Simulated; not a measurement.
Molecule: SnH2, net charge 2, singlet state. SMILES: [H][H+2].[Sn]
Geometry from a B3LYP-D3(BJ)/def2-TZVP optimisation:
```
Sn
H 1 2.4750
H 2 0.7746 1 81.00
```
Charge +2, spin multiplicity 1.

Computed values are from the program. Valence correlation only, unless marked. Open shells are spin-unrestricted. Spin-orbit coupling is left out. The frozen core is the preceding noble-gas configuration, with the filled d and f shells of earlier blocks. Past Kr the def2 sets carry scalar-relativistic core potentials. CBS marks a two-point X^-3 extrapolation of the correlation energy; Hartree-Fock from the larger set.

### Question
What is the T1 diagnostic at CCSD/def2-QZVPPD?

### Answer
0.006.

### Question
What is the vertical ionisation energy (to the doublet) at CCSD(T)/CBS(def2-TZVPPD,def2-QZVPPD)?

### Answer
26.99 eV.

### Question
What is the vertical electron affinity (to the doublet; negative means unbound) at CCSD(T)/CBS(def2-TZVPPD,def2-QZVPPD)?

### Answer
13.77 eV.

### Question
What is the total energy at CCSD(T)/CBS(def2-TZVPPD,def2-QZVPPD)?

### Answer
-213.8121 Eh.

### Question
What is the vertical triplet-singlet gap at CCSD(T)/CBS(def2-TZVPPD,def2-QZVPPD)?

### Answer
5.63 eV.
